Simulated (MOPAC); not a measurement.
MOPAC input (PM6):

```
PM6 FORCE THERMO(298,298) PRECISE LET CHARGE=-1 GEO-OK AUX(PRECISION=9) THREADS=1
CNO

N     0.00000000 1   -0.00000000 1   -1.25659558 1
C    -0.00000000 1    0.00000000 1   -0.06975772 1
O    -0.00000000 1   -0.00000000 1    1.15155947 1
```

Output:

```
 *******************************************************************************
 **                                                                           **
 **                              MOPAC v23.2.5                                **
 **                                                                           **
 *******************************************************************************
 ** MOPAC's Digital Object Identifier: https://doi.org/10.5281/zenodo.6511958 **
 **                                                                           **
 ** Please cite the open-source release paper for use of this MOPAC version:  **
 ** J. E. Moussa and J. J. P. Stewart (2026)                                  **
 ** MOPAC: An open-source semiempirical molecular orbital program             **
 ** J. Open Source Softw., 11(119), 8025, https://doi.org/10.21105/joss.08025 **
 *******************************************************************************

                              PM6 CALCULATION RESULTS

 *******************************************************************************
 *  PM6        - The PM6 Hamiltonian to be used
 *  GEO-OK     - OVERRIDE INTERATOMIC DISTANCE AND OTHER SAFETY CHECKS
 *
 *
 *
 *                 CHARGE ON SYSTEM = -1
 *
 *
 *
 *  LET        - OVERRIDE SOME SAFETY CHECKS
 *  PRECISE    - TIGHTER CRITERIA TO BE USED
 *  FORCE      - FORCE CALCULATION SPECIFIED
 *  AUX        - OUTPUT AUXILIARY INFORMATION
 *  THERMO     - THERMODYNAMIC QUANTITIES TO BE CALCULATED
 *******************************************************************************
PM6 FORCE THERMO(298,298) PRECISE LET CHARGE=-1 GEO-OK AUX(PRECISION=9) THREADS=1
 CNO

   ATOM   CHEMICAL          X               Y               Z
  NUMBER   SYMBOL      (ANGSTROMS)     (ANGSTROMS)     (ANGSTROMS)

     1       N          0.00000000  *  -0.00000000  *  -1.25659558  *
     2       C         -0.00000000  *   0.00000000  *  -0.06975772  *
     3       O         -0.00000000  *  -0.00000000  *   1.15155947  *

          CARTESIAN COORDINATES

    NO.       ATOM           X           Y           Z

     1         N          0.0000     -0.0000     -1.2566
     2         C         -0.0000      0.0000     -0.0698
     3         O         -0.0000     -0.0000      1.1516

 General Reference for PM6:
 "Optimization of Parameters for Semiempirical Methods V: Modification of NDDO Approximations
 and Application to 70 Elements", J. J. P. Stewart, J. Mol. Mod., 13, 1173-1213 (2007)
 URL: https://link.springer.com/article/10.1007/s00894-007-0233-4

           Empirical Formula: C N O  =     3 atoms

      MOLECULAR POINT GROUP   :   C*v

      RHF CALCULATION, NO. OF DOUBLY OCCUPIED LEVELS = 8

          HEAT OF FORMATION =     -54.916167 KCALS/MOLE

          CARTESIAN COORDINATE DERIVATIVES

   NUMBER  ATOM         X            Y            Z

     1       N      0.004153     0.000000     0.000000
     2       C      0.000478     0.000000     0.000000
     3       O     -0.004630     0.000000     0.000000

 DIPOLE           X         Y         Z       TOTAL
 POINT-CHG.    -5.673    -0.000     0.000     5.673
 HYBRID         0.908     0.000     0.000     0.908
 SUM           -4.766     0.000     0.000     4.766

          GRADIENT NORM =   0.00624

          MOLECULAR WEIGHT =   42.02

          ROTATIONAL CONSTANTS IN CM(-1)

          A =    0.00000000   B =    0.38849528   C =    0.38849528

           PRINCIPAL MOMENTS OF INERTIA IN UNITS OF 10**(-40)*GRAM-CM**2

          A =        0.0000   B =       72.0543   C =       72.0543

          ORIENTATION OF MOLECULE IN FORCE CALCULATION

    NO.       ATOM         X         Y         Z

     1          N      -1.2563   -0.0000    0.0000
     2          C      -0.0694   -0.0000    0.0000
     3          O       1.1519    0.0000   -0.0000

    FIRST DERIVATIVES WILL BE USED IN THE CALCULATION OF SECOND DERIVATIVES

    FOR POINT-GROUP C*v  THERE ARE  84 UNIQUE SYMMETRY FUNCTIONS.

(To convert to Hartree/Bohr^2, multiply by (10^(-21) x N x a0^2)/(4.184 x 627.51) =  0.0642)

           FORCE MATRIX IN MILLIDYNES/ANGSTROM

                  N  1       C  2       O  3
 ------------------------------------------
     N    1  17.619822
     C    2  15.728363  26.243798
     O    3   2.001936  10.519394  12.396013

          HEAT OF FORMATION =     -54.916167 KCALS/MOLE

          ZERO POINT ENERGY       6.824 KCAL/MOL

           NORMAL COORDINATE ANALYSIS (Total motion = 1 Angstrom)

   Root No.       1         2         3         4

                 1 Pi      1 Pi      1 Sig     2 Sig

                 559.6     559.6    1344.1    2310.0

           1   -0.0000   -0.0000   -0.4142   -0.3159
           2   -0.2409    0.0026    0.0000   -0.0000
           3   -0.0026   -0.2409    0.0000    0.0000
           4    0.0000    0.0000   -0.1275    0.5487
           5    0.5540   -0.0059   -0.0000    0.0000
           6    0.0059    0.5540    0.0000   -0.0000
           7   -0.0000   -0.0000    0.4583   -0.1354
           8   -0.2050    0.0022    0.0000   -0.0000
           9   -0.0022   -0.2050   -0.0000    0.0000

           MASS-WEIGHTED COORDINATE ANALYSIS (NORMAL COORDINATES)

   Root No.       1         2         3         4

                 1 Pi      1 Pi      1 Sig     2 Sig

                 559.6     559.6    1344.1    2310.0

           1   -0.0000   -0.0000   -0.6350   -0.5132
           2   -0.3965    0.0010    0.0000   -0.0000
           3   -0.0010   -0.3965    0.0000    0.0000
           4    0.0000    0.0000   -0.1810    0.8255
           5    0.8443   -0.0021   -0.0000    0.0000
           6    0.0021    0.8443    0.0000   -0.0000
           7   -0.0000   -0.0000    0.7510   -0.2351
           8   -0.3605    0.0009    0.0000   -0.0000
           9   -0.0009   -0.3605   -0.0000    0.0000

          DESCRIPTION OF VIBRATIONS

 VIBRATION          2    1Pi         ATOM PAIR     ENERGY CONTRIBUTION    RADIAL
 FREQUENCY           559.62         N 1 -- C 2         +51.6% ( 87.0%)      0.0%
 TRANSITION DIPOLE   2.2041         C 2 -- O 3         +48.4% ( 84.3%)      0.0%
 TRAVEL (Ang.)       0.1339
 REDUCED MASS        6.7192
 EFFECTIVE MASS     12.8068
 FORCE CONSTANT      1.2398

 VIBRATION          3    1Sig        ATOM PAIR     ENERGY CONTRIBUTION    RADIAL
 FREQUENCY          1344.13         C 2 -- O 3         +70.4% ( 81.8%)    100.0%
 TRANSITION DIPOLE   2.0395         N 1 -- C 2         +29.6% ( 53.1%)    100.0%
 TRAVEL (Ang.)       0.0824
 REDUCED MASS        7.3797
 EFFECTIVE MASS     15.0439
 FORCE CONSTANT      7.8555

 VIBRATION          4    2Sig        ATOM PAIR     ENERGY CONTRIBUTION    RADIAL
 FREQUENCY          2309.99         N 1 -- C 2         +60.9% ( 95.0%)    100.0%
 TRANSITION DIPOLE   8.3609         C 2 -- O 3         +39.1% ( 76.1%)    100.0%
 TRAVEL (Ang.)       0.0665
 REDUCED MASS        6.5970
 EFFECTIVE MASS     12.7315
 FORCE CONSTANT     20.7403

      SYMMETRY NUMBER FOR POINT-GROUP C*v =  1

          SYSTEM IS A GROUND STATE

 CNO

          MOLECULE IS LINEAR

          THERE ARE  4 GENUINE VIBRATIONS IN THIS SYSTEM
          THIS THERMODYNAMICS CALCULATION IS LIMITED TO
          MOLECULES WHICH HAVE NO INTERNAL ROTATIONS

                    CALCULATED THERMODYNAMIC PROPERTIES
                                          *
   TEMP. (K)   PARTITION FUNCTION   H.O.F.    ENTHALPY  HEAT CAPACITY ENTROPY
                                   KCAL/MOL   CAL/MOLE    CAL/K/MOL  CAL/K/MOL

 298.00  VIB.     0.1151D+01                   236.0265     2.3672     1.0710
         ROT.     0.5331D+03                   592.1869     1.9872    14.4644
         INT.     0.6135D+03                   828.2134     4.3544    15.5355
         TRA.     0.2633D+27                  1480.4672     4.9680    37.1311
         TOT.                      -54.916    2308.6806     9.3224    52.6666

   *: NOTE: HEATS OF FORMATION ARE RELATIVE TO THE
            ELEMENTS IN THEIR STANDARD STATE AT 298K
              (=  Standard Enthalpy of Formation).

            Hvib:  Zero-point energy is not included.
                   frequencies of less than zero cm-1 are not included.
            Hrot = (3/2)RT
            Htra = (3/2)RT + pV = (5/2)RT

            Heat capacity is Cp, not Cv

          For more information, see: HTTP://OpenMOPAC.net/Manual/thermochemistry.html

           FORCE CONSTANT IN CARTESIAN COORDINATES (Millidynes/A)

    ATOM   CHEMICAL       X               Y               Z
   NUMBER   SYMBOL  FORCE CONSTANT  FORCE CONSTANT  FORCE CONSTANT

      1       N       17.609951        0.406185        0.406185
      2       C       26.149105        1.579761        1.579761
      3       O       12.384047        0.383705        0.383705

 **********************
 *                    *
 * JOB ENDED NORMALLY *
 *                    *
 **********************

 == MOPAC DONE ==
```

The dipole moment of an ion depends on the origin.
